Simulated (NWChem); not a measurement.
```tsv
	SMILES	formula	geometry optimised at
A	FB(Br)Br	BBr2F	PBE0/def2-SVP
B	O[Si](F)(F)F	SiHOF3	PBE0/def2-SVP
C	[F][Al]([Br])[Br]	AlBr2F	PBE0/def2-SVP
D	[F][In]([Br])[Br]	InBr2F	PBE0/def2-SVP
```

Task: Rank by lowest singlet excitation energy, lowest first, as NWChem gives it at B3LYP/def2-SVPD, TDA; def2 core potentials past Kr. Flexible species stand in one conformer each, which need not be the lowest.

Result: D (4.14 eV), A (5.45 eV), C (5.70 eV), B (8.49 eV)
